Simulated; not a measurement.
Reaction (ligand exchange at the Sn–C bond): `N[CH]([SiH3])[SnH3]` + `OCO` → `OC[O][SnH3]` + `NC[SiH3]`

Isolated molecules relaxed with PBE0-D4/def2-TZVP; ΔE leaves out vibrations. CCSD(T)/CBS adds triple-zeta CCSD(T) − MP2 to the extrapolated MP2 energy (def2 sets, frozen cores). This one scheme is used for every species. def2 core potentials past Kr. For Sn outer-core shells are correlated without core-valence functions, which leaves a few kJ/mol of doubt a bond. Each species was taken in one conformer, which may not be the lowest.

```
              species  CCSD/def2-TZVPP energy (Eh)
`N[CH]([SiH3])[SnH3]`                   -600.74998
                `OCO`                   -190.67321
        `OC[O][SnH3]`                   -405.50503
           `NC[SiH3]`                   -385.92848
```

Q: Work out ΔE.

A: ΔE = (-405.50503) + (-385.92848) − (-600.74998) − (-190.67321) = -0.01032 Eh = -27.1 kJ/mol. CCSD(T)/CBS gives -26.7 kJ/mol.

Largest T1 diagnostic among the species: 0.013.

The D4 term adds +7.1 kJ/mol with B3LYP and +3.9 kJ/mol with PBE0; it sums over pairs of atoms, weighted by their polarisabilities, and B3LYP, whose exchange is more repulsive, gets the larger term. In def2-TZVPP, CCSD(T) changes the Hartree–Fock value by +24.6 kJ/mol (the triples alone add +2.7 kJ/mol) and MP2 changes it by +27.4 kJ/mol.

B3LYP here is the variant with VWN-RPA as its local correlation; programs differ in this.

Wall times of runs on species here (7 to 13 atoms): PBE0-D4/def2-TZVPP single point (4 runs), 1 to 3.6 s each; PBE0-D4/def2-TZVP relaxation (4 runs), 6 to 43 s each; CCSD(T)/def2-TZVPP single point (4 runs), 12 s to 5.4 min each; PBE0-D4/def2-TZVP vibrational analysis (2 runs), 81 s to 3.7 min each. They ran on 2 to 4 threads of various AMD EPYC, Arm Neoverse and Intel Xeon processors. The hosts were shared, and the program was a development build.
